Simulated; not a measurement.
Results of a calculation; reference values are marked as such.
Species: the lanthanum ion La2+. Configuration: [Xe] 5d1. Level of theory: scalar-relativistic Kohn-Sham, BLYP, spin-polarised, spherical densities, finite nucleus; open shells are filled with parallel spins first (spin-orbit coupling, left out, can overturn this in heavy ions); Fermi nuclear charge, rms radius 4.855 fm (a radial shooting solver on a logarithmic mesh with Libxc functionals).

Normalised radial functions P(r) = r R(r), r in bohr:

```
   r/bohr * 5s up, o 5s down, + 5p up (the largest magnitude, 0.943, reaches the edge; | marks zero, & curves that meet)
 0.002115                             + &
 0.002443                             + &
 0.002821                             + &
 0.003284                             + &
 0.003793                             +  &
  0.00438                             +  &
 0.005058                             +  &
 0.005889                             +  &
 0.006801                             |+  &
 0.007854                             |+  &
 0.009143                             |+  &
  0.01056                             |+  &
  0.01219                             |+  &
  0.01408                             | + &
   0.0164                             | + &
  0.01894                             | +&
  0.02187                             |  &
  0.02546                             | & +
   0.0294                             &   +
  0.03395                            &|    +
  0.03921                           & |    +
  0.04565                         &   |     +
  0.05272                        &    |     +
  0.06089                       &     |     +
  0.07088                      &      |    +
  0.08186                       &     |   +
  0.09454                        &    | +
   0.1092                          o* +
   0.1271                          +  |&
   0.1468                        +    |   *o
   0.1695                      +      |       &
   0.1974                    +        |         &
   0.2279                     +       |         &
   0.2632                       +     |      &
    0.304                           + | &
   0.3539                         &   |  +
   0.4087                   &         |       +
    0.472               &             |           +
   0.5495              o*             |            +
   0.6346                  &          |          +
   0.7329                          &  |     +
   0.8464                            +|     &
   0.9854                   +         |               &
    1.138            +                |                      &
    1.314       +                     |                          &
     1.53    +                        |                          &
    1.767     +                       |                      &
    2.041        +                    |                 &
    2.357            +                |            &
    2.744                 +           |      o*
    3.169                      +      |   &
    3.659                         +   | &
     4.26                           + |&
     4.92                            +&
    5.682                             &
    6.562                             &
    7.639                             &
    8.822                             &
```

5s up: eigenvalue -51.506 eV, 4 radial nodes at r = 0.0309, 0.122, 0.323, 0.773 bohr, <r> = 1.55 bohr, 90 % of the charge inside 2.23 bohr. 5s down: eigenvalue -51.161 eV, 4 radial nodes at r = 0.0309, 0.122, 0.323, 0.773 bohr, <r> = 1.55 bohr, 90 % of the charge inside 2.22 bohr. 5p up: eigenvalue -34.914 eV, 3 radial nodes at r = 0.109, 0.325, 0.828 bohr, <r> = 1.79 bohr, 90 % of the charge inside 2.61 bohr.

The run behind this took 0.41 s on one thread (processor not recorded).
